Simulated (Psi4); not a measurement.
Someone meant to run Psi4 with MP2/6-31G* on H4Si2, triplet, at a GFN2-xTB geometry (the spin is typed, not shown lowest).

The Psi4 input:
```
memory 2 GB

molecule mol {
0 3
Si    0.01921758    1.02177692    0.66747900
H    -0.43006669    2.36503207    0.26011259
Si    0.00702078   -0.89416620   -0.51957417
H     0.81894889   -0.88144975   -1.74910277
H    -1,32097621   -1.35750819   -0.95874128
H     0.56475699   -1.91262422    0.37706385
}

set {
  basis 6-31g*
  reference uhf
}

energy('mp2')
print_variables()
```

It wrote (shortened):

```
Traceback (most recent call last):
  File "psi4", line 375, in <module>
  File "<string>", line 15, in <module>
  File "site-packages/psi4/driver/molutil.py", line 285, in geometry
  File "site-packages/qcelemental/molparse/from_string.py", line 263, in from_string
  File "site-packages/qcelemental/molparse/from_string.py", line 237, in from_string
  File "site-packages/qcelemental/molparse/from_string.py", line 218, in parse_as_psi4_ish

qcelemental.exceptions.MoleculeFormatError: Unprocessable Molecule remnants under [psi4, xyz, xyz+, psi4+]:
H    -1,32097621   -1.35750819   -0.95874128

Printing out the relevant lines from the Psithon --> Python processed input file:
    from psi4.driver.wrapper_database import database, db, DB_RGT, DB_RXN
    from psi4.driver.wrapper_autofrag import auto_fragments
    psi4_io = core.IOManager.shared_object()
    core.set_memory_bytes(2000000000)

--> mol = geometry("""
    0 3
    Si    0.01921758    1.02177692    0.66747900
    H    -0.43006669    2.36503207    0.26011259
    Si    0.00702078   -0.89416620   -0.51957417
    H     0.81894889   -0.88144975   -1.74910277

!------------------------------------------------------------------!
!                                                                  !
!  Unprocessable Molecule remnants under [psi4, xyz, xyz+, psi4+]: !
! H    -1,32097621   -1.35750819   -0.95874128                     !
!                                                                  !
!------------------------------------------------------------------!
```

Find the mistake and give the fix.

A coordinate of atom 5 has a decimal comma. The program stops before any SCF cycle: `qcelemental.exceptions.MoleculeFormatError: Unprocessable Molecule remnants under [psi4, xyz, xyz+, psi4+]:`. Mend: use a decimal point.
```diff
 0 3
-Si    0.01921758    1.02177692    0.66747900
-H    -0.43006669    2.36503207    0.26011259
-Si    0.00702078   -0.89416620   -0.51957417
-H     0.81894889   -0.88144975   -1.74910277
-H    -1,32097621   -1.35750819   -0.95874128
-H     0.56475699   -1.91262422    0.37706385
+Si    0.019218    1.021777    0.667479
+H    -0.430067    2.365032    0.260113
+Si    0.007021   -0.894166   -0.519574
+H     0.818949   -0.881450   -1.749103
+H    -1.320976   -1.357508   -0.958741
+H     0.564757   -1.912624    0.377064
 }
```
The mended run converges to -580.23345 Eh.
